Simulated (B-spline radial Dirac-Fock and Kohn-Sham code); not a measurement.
## Photoelectron lines of Tl³⁺ at 120 eV

System: Tl³⁺, configuration [Xe] 4f14 5d10.

The run's input, task.json:

```json
{"items": [{
  "Z": 81,
  "q": 3,
  "cfg": [[1, 0, 2], [2, 0, 2], [2, 1, 6], [3, 0, 2], [3, 1, 6], [3, 2, 10], [4, 0, 2], [4, 1, 6], [4, 2, 10], [4, 3, 14], [5, 0, 2], [5, 1, 6], [5, 2, 10]],
  "A": 205,
  "rrms": 5.4759,
  "do": ["binding", "quiet", "photo"],
  "hv": [36.2, 47.2, 55.0, 62.0, 64.0, 91.7, 120.0, 158.0, 176.0, 967.0, 2110.0, 2490.0, 3150.0, 6930.0, 8000.0, 9730.0, 11300.0, 13700.0, 31900.0, 32700.0, 43400.0, 115000.0, 142000.0, 151000.0]
}]}
```

Launch: `python xray_run.py task.json out`

Level of theory: a relativistic central-field model (Hartree-Slater potential of the initial state, Latter tail, multipole expansion of the photon field, Dirac-Fock thresholds); a B-spline atomic structure program. The asymmetry parameter β is from the dipole term alone. Kinetic energies are from the vacuum level.

The last column is dσ/dΩ = σ/(4π) · [1 − (β/2) P₂(cos θ)] at θ = 0° from the beam of unpolarised light.

```
  subshell  electrons  binding (eV)  kinetic (eV)  σ (kb)     β  dσ/dΩ (kb/sr)
O3 (5p3/2)          4         114.1          5.87     602  1.06           22.6
O4 (5d3/2)          4         51.55         68.45     563  1.79           4.64
O5 (5d5/2)          6         49.29         70.71       ?     ?              ?
```

Question: What are σ and β for O5 (5d5/2)?

Answer: σ = 656 kb, the largest of all subshells and 36 % of the total, and β = 1.96, which gives dσ/dΩ = 1.15 kb/sr.

At such low photon energies correlation between channels can change these cross sections by tens of per cent.

Run: 6.2 s of CPU time on 1 thread of Neoverse-V1 (shared host), peak memory 0.48 GiB.

Values without a named source are computed, but for edge energies of neutral atoms, which are taken from tables.
